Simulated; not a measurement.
Molecular dynamics of F₃GeHO

input.yaml

```yaml
crystal:
  periodic: [false, false, false]
  atoms:
    - { symbol: Ge, position_ang: [0.014122, -0.055283, 0.023771] }
    - { symbol: F, position_ang: [0.075158, 0.066801, 1.750279] }
    - { symbol: F, position_ang: [1.612755, 0.04411, -0.609235] }
    - { symbol: F, position_ang: [-0.859605, 1.330466, -0.533001] }
    - { symbol: O, position_ang: [-0.691344, -1.573189, -0.504539] }
    - { symbol: H, position_ang: [-1.480186, -1.796306, 0.027524] }
basis:
  gaussian: { orbitals: def2-SVP }
hamiltonian:
  xc: pbe
  dispersion: d4
md:
  timestep: 4.0
  n_steps: 40
  ensemble: nvt_langevin
  temperature: 1500.0
  initial_velocities: maxwell_boltzmann
  seed: 967577
  friction: 0.05
```

Launched with:

```bash
$ dft run input.yaml --threads 2 --pin off --max-ram 3072MiB --backend cpu --events-out ev --progress --plain --runs-dir out
```

It starts from a relaxed structure.

Output, in part (step lines, the closing report, with atoms numbered from 0):

```
md step     0: t =     0.00 fs  T =  1250.0 K  F+E_penalty+E_count = -66702.27353792 eV  E_kin = 0.969450 eV  (26 SCF iters)
[... lines left out ...]
Total energy: -66694.55343131 eV, -2450.9796314087 hartree
Atom 0 at     0.070015     0.093351    -0.151592 Å, force     3.953748     4.205514    -1.868597 eV/Å
Atom 1 at    -0.461471     0.009615     1.444277 Å, force    -0.171345    -0.041101     1.860487 eV/Å
Atom 2 at     1.964838     0.236285    -0.640788 Å, force    -2.664006    -0.634966     1.032341 eV/Å
Atom 3 at    -0.128139     1.845461    -0.574005 Å, force    -0.272453    -1.681363     0.383801 eV/Å
Atom 4 at    -0.569695    -1.216660    -0.948422 Å, force    -0.854186    -2.049302    -1.320595 eV/Å
Atom 5 at    -1.046862    -4.408293     0.840538 Å, force     0.008243     0.201217    -0.087438 eV/Å
Dipole moment:    -0.335056    -0.953509     0.354014 e Å
```

The steps, from the saved trajectory:

```tsv
time (fs)	T (K)	potential energy less start (eV)
0.0	1250	0.000
4.0	4073	0.808
8.0	8082	6.086
12.0	4981	7.046
16.0	3084	7.202
20.0	1515	7.319
24.0	1791	7.455
28.0	1412	7.568
32.0	1032	7.603
36.0	1444	7.550
40.0	1406	7.540
44.0	1424	7.567
48.0	1199	7.604
52.0	1103	7.546
56.0	1581	7.372
60.0	1319	7.287
64.0	1408	7.396
68.0	2219	7.520
72.0	2227	7.542
76.0	2303	7.573
80.0	1620	7.644
84.0	1070	7.689
88.0	1153	7.701
92.0	977	7.716
96.0	721	7.709
100.0	1218	7.618
104.0	1543	7.518
108.0	839	7.503
112.0	715	7.536
116.0	594	7.496
120.0	912	7.461
124.0	1192	7.517
128.0	1650	7.578
132.0	1084	7.550
136.0	1291	7.523
140.0	1747	7.625
144.0	1983	7.894
148.0	2401	7.825
152.0	2287	7.661
156.0	1833	7.697
160.0	1196	7.720
```

The run went to its last step. Fragments with unpaired electrons part while the orbitals are held closed-shell, so from then on the energies and the motion are artefacts of the method.

Parted: O5–H6 0.98 → 3.69 Å. It ends as F3GeO + H. Pairs count as bonded within 1.25 times the sum of covalent radii (0.12 Å more for H–H).

Last frame:

```xyz
6
Properties=species:S:1:pos:R:3
Ge 0.070 0.093 -0.152
F -0.462 0.010 1.444
F 1.965 0.236 -0.641
F -0.128 1.845 -0.574
O -0.570 -1.217 -0.948
H -1.047 -4.408 0.841
```

The run took 120 s on 2 threads of Arm Neoverse V2, with other jobs on the host, peak memory 0.17 GiB.
